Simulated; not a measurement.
Pd2.5+, configuration [Kr] 4d(up 4.5, down 3) (fractional occupations, a model configuration).

All-electron calculation, scalar-relativistic Kohn-Sham, PBEsol, spin-polarised, spherical densities, finite nucleus; Fermi nuclear charge, rms radius 4.5318 fm. Program: a radial shooting solver on a logarithmic mesh with Libxc functionals.

Energy parts (eV):
part                       energy
total                 -137191.244
kinetic                142288.731
electron-nucleus      -330172.958
Hartree                 54512.714
exchange-correlation    -3819.730

Orbitals (lengths in bohr, moments of r in powers of bohr; r(90%) holds 90 % of the orbital's charge):
orbital  occ.  eigenvalue (eV)  r(90%)
1s up       1        -24184.67  0.0572
1s down     1        -24184.67  0.0572
2s up       1        -3559.944   0.214
2s down     1        -3559.671   0.214
2p up       3        -3195.797   0.196
2p down     3        -3195.588   0.196
3s up       1        -668.8676   0.559
3s down     1        -668.7130   0.559
3p up       3        -549.2017   0.571
3p down     3        -549.0277   0.571
3d up       5        -358.9993   0.567
3d down     5        -358.7424   0.567
4s up       1        -118.4906    1.37
4s down     1        -117.3808    1.36
4p up       3         -84.0459    1.52
4p down     3         -82.8968    1.52
4d up     4.5         -34.8190    2.08
4d down     3         -33.6892    2.10

The highest occupied level is 4d down at -33.689 eV. Summed over all electrons, <r^2> = 28.18 bohr^2, which gives a Langevin (diamagnetic) susceptibility term of -22.3 x 10^-6 cm^3/mol. Spin moment in Bohr magnetons: 1.5. The density falls to 0.001 e/bohr^3 at r = 3.23 bohr. The electron density at the nucleus is 1.358e+05 e/bohr^3 (large components only).

Timing: the run behind this needed 0.24 s on one thread (processor not recorded).
